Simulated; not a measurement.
Here is a job for the program.
Input:
```yaml
crystal:
  periodic: [false, false, false]
  atoms:
    - {symbol: C, position_ang: [-1.28632769, 0.05918624, 0.01517944]}
    - {symbol: C, position_ang: [0.00059880, 0.00960336, 0.00809238]}
    - {symbol: C, position_ang: [1.28572888, -0.06878959, -0.02327182]}
basis:
  gaussian:
    orbitals: 6-31G
hamiltonian:
  xc: blyp
```

Problem. What does this run give for the number of basis functions, total energy?

Solution. 
The number of basis functions is 27 and the total energy is -113.9916 Eh.
